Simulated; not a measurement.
System: sum formula H$_{10}$O$_{4}$F, net charge 1, singlet state. It need not be the lowest isomer of its formula. 
Structure (B3LYP-D3(BJ)/def2-TZVP minimum search):
SMILES: F.O.O.O.[OH3+]
```xyz
15

F     -0.6568     1.4405     0.0188
H     -1.4301     1.8102    -0.4845
O      0.4631    -0.7945    -0.1315
H      0.2019    -1.4181     0.6262
H      1.4689    -0.6836    -0.2298
O      2.9920    -0.5966    -0.4050
H      3.4481    -0.9437    -1.1808
H      3.5658     0.0632     0.0014
O     -2.5683     2.3202    -1.2230
H     -2.4186     2.9782    -1.9131
H     -3.3521     2.5911    -0.7290
O     -0.2382    -2.4096     1.7140
H     -0.6241    -3.2748     1.5351
H     -0.1135    -2.3307     2.6664
H     -0.0235     0.0882    -0.0974
```
Charge +1, spin multiplicity 1.

Total electronic energies in hartree. Cores are frozen in the correlated levels unless marked. No spin-orbit coupling. Non-relativistic. CBS marks a two-point X^-3 extrapolation of the correlation energy; Hartree-Fock from the larger set.

```csv
level,program,energy (Eh)
HF/6-31G,unnamed code,-404.38444
PBE/def2-TZVPD,unnamed code,-406.33779
BLYP-D3(BJ)/def2-TZVPD,unnamed code + dftd3,-406.69948
revPBE-D4/def2-TZVPD,unnamed code + dftd4,-406.64225
r2SCAN/def2-TZVPD,unnamed code,-406.55992
B3LYP-D3(BJ)/def2-TZVPD,unnamed code + dftd3,-406.78197
CAM-B3LYP-D4/def2-TZVPD,unnamed code + dftd4,-406.64490
wB97M-V/def2-TZVPD,unnamed code,-406.60783
B2GP-PLYP-D3(BJ)/def2-TZVPD,unnamed code + dftd3,-406.43251
B2PLYP-D4/def2-TZVPD,unnamed code + dftd4,-406.50181
MP2/6-31G,unnamed code,-405.03578
SCS-MP2/cc-pwCVTZ,unnamed code,-406.03992
CCSD/cc-pwCVTZ,unnamed code,-406.07949
CCSD(T)/STO-3G,unnamed code,-399.24230
"CCSD(T)/CBS(cc-pVTZ,cc-pVQZ)",unnamed code,-406.3064
```

Totals of different functionals don't rank their quality; only differences between species are comparable.
